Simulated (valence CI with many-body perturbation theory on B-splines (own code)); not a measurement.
## Level structure of Mt⁴⁴⁺

Computed by relativistic CI+MBPT: five valence electrons over a frozen Dirac-Fock core [Kr] 4d10 4f14, a basis of 11 s, 11 p, 10 d, 8 f, 5 g, 2 h functions for each j, with the one-electron correlation potential Σ1, the two-electron term Σ2, the three-electron term Σ3, Breit, model QED; selected CI, second order for the rest, scaled by the run's own slope (own B-spline code, finite nucleus).

The last digits are not significant, and no measured levels were compared; by estimate large intervals hold to a few tenths of a per cent, small ones and those within an open d or f shell to about a per cent. The list stops below the first excitations out of the core. The start configuration was taken from a lighter ion of the sequence.

Levels 1 to 9 of 9, with energies above the lowest level, (5s^2 5p1/2^2 5p3/2) J=3/2. "Leading %" is the weight of the configuration and term that name the level; weights of strongly mixed levels are sums over their largest components and can fall short, so below about 35 % the name and the second component can differ from the true leading terms, or belong to a minority configuration. In the jj column 3d3/2^4 stands for four electrons in 3d with j = 3/2.

| No. | Configuration | Term | J | E (eV) | Leading % | Leading jj | g | Second component |
| --- | --- | --- | --- | --- | --- | --- | --- | --- |
| 1 | 5s²5p³ | ²P° | 3/2 | 0.00 | 49 | 5s^2 5p1/2^2 5p3/2 (100 %) | 1.340 | 27 % 5s²5p³ ²D° |
| 2 | 5s²5p²5d | ²D | 3/2 | 159.72 | 42 | 5s^2 5p1/2^2 5d3/2 (100 %) | 0.789 | 33 % 5s²5p²5d ⁴F |
| 3 | 5s²5p²5d | ²D | 5/2 | 203.50 | 35 | 5s^2 5p1/2^2 5d5/2 (99 %) | 1.200 | 19 % 5s²5p²5d ⁴D |
| 4 | 5s²5p³ | ⁴S° | 3/2 | 216.97 | 55 | 5s^2 5p1/2 5p3/2^2 (100 %) | 1.463 | 44 % 5s²5p³ ²D° |
| 5 | 5s²5p³ | ²D° | 5/2 | 221.19 | 100 | 5s^2 5p1/2 5p3/2^2 (100 %) | 1.195 |  |
| 6 | 5s²5p³ | ²P° | 1/2 | 227.05 | 99 | 5s^2 5p1/2 5p3/2^2 (99 %) | 0.659 |  |
| 7 | 5s5p⁴ | ⁴P | 5/2 | 322.84 | 68 | 5s 5p1/2^2 5p3/2^2 (97 %) | 1.468 | 30 % 5s5p⁴ ²D |
| 8 | 5s5p⁴ | ²S | 1/2 | 335.43 | 63 | 5s 5p1/2^2 5p3/2^2 (96 %) | 2.034 | 24 % 5s5p⁴ ⁴P |
| 9 | 5s5p⁴ | ²P | 3/2 | 336.31 | 48 | 5s 5p1/2^2 5p3/2^2 (94 %) | 1.187 | 33 % 5s5p⁴ ²D |

The ionisation energy to 5s²5p² ³P0 of the next ion comes out as 1776.5 eV. All 9 levels together are meant to be complete up to 345.17 eV.

Cost: the calculation behind this needed 80 s of wall time on one thread of Intel Xeon 6975P-C (Granite Rapids). The host was shared, so the time is rough.
